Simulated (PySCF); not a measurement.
C₃H₈OSi, SMILES C1C([SiH3])(O)C1.

Coordinates come from a B3LYP-D3(BJ)/def2-SVP optimisation. This is a generated structure with no PubChem entry under its InChIKey; it may be hypothetical. Other conformers were not sampled.

Two levels are set side by side: PBE/def2-TZVP (PySCF) and r2SCAN/def2-TZVP (PySCF). Same geometry, gas phase. Differences are taken from unrounded values.

| quantity | r2SCAN | PBE | PBE minus r2SCAN |
|---|---|---|---|
| orbital gap (eV) | 6.42 | 5.66 | -0.75 |
| highest occupied level (eV) | -6.22 | -5.96 | 0.26 |
| lowest empty level (eV) | 0.20 | -0.29 | -0.49 |
| dipole moment (D) | 1.26 | 1.23 | -0.03 |
| mean polarisability (bohr³) | 66.4 | 68.3 | 1.8 |

Rough cost on one machine, each run with all the roots and properties that it gave: r2SCAN against PBE about 4 times.
